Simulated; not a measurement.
Os, 76 electrons, occupied as [Xe] 4f14 5d6 6s2 (the NIST ground configuration). Calculated with a radial shooting solver on a logarithmic mesh with Libxc functionals: Dirac Kohn-Sham, BLYP, spin-unpolarised, spherical densities, finite nucleus; open shells fill j = l - 1/2 first; Fermi nuclear charge, rms radius 5.4126 fm.

Normalised radial functions P(r) = r R(r) (large component), r in bohr:

```
   r/bohr * 5p1/2, o 4f7/2 (the largest magnitude, 1.33, reaches the edge; | marks zero, & curves that meet)
 0.003051                             o*
 0.004814                             o*
 0.007595                             o *
  0.01208                             o  *
  0.01906                             o   *
  0.03007                             o     *
  0.04744                             o    *
  0.07485                            *| o
    0.119                     *       |     o
   0.1878                          *  |              o
   0.2963                             |         *              o
   0.4676                             |    *                     o
   0.7436           *                 |                 o
    1.173        *                    |       o
    1.851                     *       | o
    2.921                            *o
    4.645                             &
    7.329                             &
```

5p1/2: eigenvalue -59.247 eV, 3 radial nodes at r = 0.0708, 0.210, 0.520 bohr, <r> = 1.10 bohr, 90 % of the charge inside 1.60 bohr. 4f7/2: eigenvalue -49.994 eV, 0 radial nodes, <r> = 0.561 bohr, 90 % of the charge inside 0.917 bohr.

Cost: the calculation behind this took 3 s of wall time on one thread (processor not recorded).
